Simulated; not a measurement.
Task: Name a neutral molecule of C, O, S and H with LUMO energy (PBE0/def2-TZVPP) between 0.70 and 1.00 eV and LUMO energy (B3LYP/def2-TZVPP) between 0.35 and 0.65 eV (PBE0-D4/def2-TZVP geometry).

Result: `CCS(C)=O` (0.80 eV, 0.49 eV); `COCCS` (0.86 eV, 0.57 eV); `CS(C)(=O)=O` (0.77 eV, 0.42 eV); `CCS(C)(=O)=O` (0.76 eV, 0.41 eV); `CC(C)S(C)(=O)=O` (0.72 eV, 0.39 eV); `CC(C)(C)S(C)(=O)=O` (0.77 eV, 0.44 eV). Other molecules can fit too; these were computed, each in one conformer that needn't be the lowest.

B3LYP here is the variant with VWN-RPA as its local correlation; programs differ in this.

Wall-clock times of runs on species here: PBE0-D4/def2-TZVP vibrational analysis (2 runs), 2.2 to 2.4 min each. They ran on 4 threads of Arm Neoverse V1 or Intel Xeon 6975P-C. Shared hosts; development build.
